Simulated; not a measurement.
Gas-phase electronic energies from the program, PBE0-D4/def2-TZVP geometries. CCSD(T)/CBS is the MP2 limit (def2-TZVPP, def2-QZVPP) plus CCSD(T) − MP2 in def2-TZVPP, frozen cores. Functionals use def2-TZVPP. B3LYP here is the variant with VWN-RPA as its local correlation; programs differ in this. HSE06 is defined as in plane-wave codes. One conformer a species, not always the lowest.

Reaction (formal exchange of groups at the Al–S bond): `[CH3][Al]([SiH3])[SH]` + `CC(C)Cl` → `[CH3][Al]([SiH3])[Cl]` + `CC(C)S`

| level | ΔE (kJ/mol) | difference from CCSD(T)/CBS |
| --- | --- | --- |
| revPBE-D4 | -46.4 | 4.8 |
| r2SCANh-D4 | -49.2 | 2.0 |
| r2SCAN0-D4 | -50.4 | 0.8 |
| HSE06-D4 | -47.8 | 3.4 |
| ωB97X-V | -51.5 | -0.3 |
| ωB97M-V | -51.7 | -0.5 |
| revPBE | -44.2 | 7.0 |
| BLYP | -46.6 | 4.6 |
| r2SCAN | -48.3 | 2.9 |
| B3LYP | -49.2 | 2.0 |
| CAM-B3LYP | -51.6 | -0.4 |
| RPA@PBE/def2-TZVPP | -48.4 | 2.8 |
| HF/def2-SVP | -59.8 | -8.6 |
| HF/def2-TZVPP | -54.9 | -3.7 |
| MP2/CBS(def2) | -53.9 | -2.7 |
| CCSD/CBS(def2) | -52.7 | -1.5 |
| CCSD(T)/CBS | -51.2 | 0 |

Largest T1 diagnostic among the species: 0.012.

From PBE to PBE0 (25 % exact exchange), in def2-TZVPP and without D4, ΔE moves by −3.1 kJ/mol. At CCSD(T), def2-SVP lies −5.9 kJ/mol from the extrapolated value and def2-TZVPP +0.8 kJ/mol. Leaving LDA and LC-ωPBE aside and taking each functional with its dispersion term where it has one, the values, not all of them listed here, spread over 7.9 kJ/mol, from BHLYP-D4 to PBE-D4.

CCSD(T)/CBS has its own doubt, a few kJ/mol and more with outer-core shells, so smaller differences from it don't rank the levels.

Wall-clock times of runs on species here (10 to 12 atoms): revPBE-D4/def2-TZVPP single point (4 runs), 1.2 to 3 s each; BHLYP-D4/def2-TZVPP single point (4 runs), 1.9 to 4.2 s each; B97M-V/def2-TZVPP single point (4 runs), 4.4 to 14 s each; PBE0-D4/def2-TZVP vibrational analysis (4 runs), 76 s to 3.4 min each. They ran on 2 to 4 threads of Arm Neoverse V1 (where recorded). Some hosts were shared with other jobs. The program was a development build.
